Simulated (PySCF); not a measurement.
ClGe, SMILES [Ge][Cl] (connectivity only; charge and spin as stated), charge +1, multiplicity 1. Heavy atoms are numbered as in [Cl:1][Ge:2].

The structure is a stationary point at B3LYP-D3(BJ)/def2-TZVP. The spin state was assumed, not searched.

All values below come from ωB97X/def2-TZVPD (PySCF).

Mulliken values depend strongly on the basis, most of all with diffuse functions as here. ESP charges are fitted to the potential on shells at 1.4 to 2.0 van der Waals radii. Atomic charges (e), one atom of each kind:

```tsv
atom	ESP fit	IAO	meta-Löwdin	Mulliken
Cl1	0.09	-0.06	-0.02	-0.02
Ge2	0.91	1.06	1.02	1.02
```
